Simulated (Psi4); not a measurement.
CHOS, charge +1, singlet, at a GFN2-xTB geometry.

Here is a job for Psi4.
```
memory 2 GB

molecule mol {
1 1
O    -0.051685    0.007582   -1.622180
C     0.028890   -0.021204   -0.402282
S    -0.022332    0.026657    1.103045
H     0.597450   -0.359945   -2.257586
}

set {
  basis 6-311g**
  reference rks
}

energy('pbe0')
print_variables()
```

Task: What does this run give for the number of basis functions, total energy, nuclear repulsion energy?

Result: 
```json
{
 "number_of_basis_functions": "68",
 "total_energy": "-511.548016 Ha",
 "nuclear_repulsion_energy": "87.7285 Eh"
}
```
